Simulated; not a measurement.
Species: As IV. Configuration: [Ne] 3s2 3p5 3d10 4s2 4f1 (not the ground configuration). All-electron calculation, scalar-relativistic Kohn-Sham, r2SCAN, spin-unpolarised, spherical densities, finite nucleus; meta-GGA in the generalised Kohn-Sham scheme; Fermi nuclear charge, rms radius 4.0968 fm. Program: a radial shooting solver on a logarithmic mesh with Libxc functionals.

Unscreened Slater integrals over Kohn-Sham orbitals (cm^-1).

integral    value
F0(4f,4f)   46478
F2(4f,4f)   25122
F4(4f,4f)   16561
F6(4f,4f)   12179
F0(4f,4s)   58279
G3(4f,4s)  6561.9
F0(4f,3d)   59212
F2(4f,3d)  3636.8
F4(4f,3d)  841.63
G1(4f,3d)  785.41
G3(4f,3d)  442.32
G5(4f,3d)  300.93
F0(4f,3p)   59232
F2(4f,3p)  3162.4
G2(4f,3p)  321.14
G4(4f,3p)  205.80
F0(4s,4s)  120630
F0(4s,3d)  152130
G2(4s,3d)   14567
F0(4s,3p)  153130
G1(4s,3p)   11206
F0(3d,3d)  313000
F2(3d,3d)  149480
F4(3d,3d)   93964
F0(3d,3p)  317920
F2(3d,3p)  152860
G1(3d,3p)  185600
G3(3d,3p)  114840
F0(3p,3p)  325890
F2(3p,3p)  163690

Derived for the open shells (J is the average intra-shell exchange parameter used in DFT+U). 3p: J = F2/5 = 32740 cm^-1. 4f: F4/F2 = 0.659, F6/F2 = 0.485, J = (286 F2 + 195 F4 + 250 F6)/6435 = 2092 cm^-1.

Timing: the calculation behind this took 0.08 s on one thread (processor not recorded).
